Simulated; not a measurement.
Reaction (substitution at a C–C bond): `C/C=C\F` + `NBO` → `CNBO` + `C=CF`

Calculated with an electronic-structure code (gas phase, PBE0-D4/def2-TZVP geometries, no zero-point term in ΔE). CCSD(T)/CBS is the MP2 limit (def2-TZVPP, def2-QZVPP) plus CCSD(T) − MP2 in def2-TZVPP, frozen cores. This one scheme is used for every species. Each species was taken in one conformer, which may not be the lowest.

`C/C=C\F`:

```xyz
9

C     0.975    0.292   -0.519
C    -0.112   -0.552    0.048
C    -1.202   -0.106    0.644
F    -1.450    1.202    0.807
H     1.934    0.064   -0.043
H     1.099    0.102   -1.589
H     0.769    1.353   -0.382
H    -0.024   -1.631   -0.022
H    -1.990   -0.725    1.055
```

`NBO`:

Z-matrix (Å, degrees):
```
N
B 1 1.397
H 1 1.003 2 122.7
H 1 1.006 2 122.6 3 -180.0
O 2 1.371 1 118.7 3 -180.0
H 2 1.202 1 119.9 3 -0.0
H 5 0.957 2 112.5 1 -180.0
```

`CNBO`:

Z-matrix (Å, degrees):
```
C
N 1 1.440
H 1 1.095 2 112.0
H 1 1.091 2 109.1 3 119.3
H 1 1.095 2 112.0 3 -121.5
B 2 1.395 1 126.3 3 -119.4
H 2 1.009 1 115.2 3 60.6
O 6 1.374 2 118.7 1 -180.0
H 6 1.203 2 119.7 1 0.0
H 8 0.957 6 112.4 2 -180.0
```

`C=CF`:

Z-matrix (Å, degrees):
```
C
C 1 1.316
H 1 1.081 2 119.2
H 1 1.082 2 121.6 3 -180.0
F 2 1.336 1 122.3 3 180.0
H 2 1.084 1 125.7 3 0.0
```

| species | SCS-MP2/def2-QZVPP energy (Eh) |
| --- | --- |
| `C/C=C\F` | -216.82656 |
| `NBO` | -157.10170 |
| `CNBO` | -196.32500 |
| `C=CF` | -177.58613 |

(1) Work out ΔE.

Largest T1 diagnostic among the species: 0.012.

## Answers

(1) ΔE = (-196.32500) + (-177.58613) − (-216.82656) − (-157.10170) = 0.01713 Eh = +45.0 kJ/mol. CCSD(T)/CBS gives +45.2 kJ/mol.

Wall-clock times of runs on species here (6 to 10 atoms): PBE0-D4/def2-TZVPP single point (4 runs), 1.1 to 2.6 s each; MP2/def2-QZVPP single point (3 runs), 5.5 to 19 s each; PBE0-D4/def2-TZVP relaxation (4 runs), 7.5 to 16 s each; PBE0-D4/def2-TZVP vibrational analysis (3 runs), 30 to 62 s each. They ran on 2 threads of AMD EPYC 9B45 (where recorded). Some hosts were shared, so the times are rough. The program was a development build.
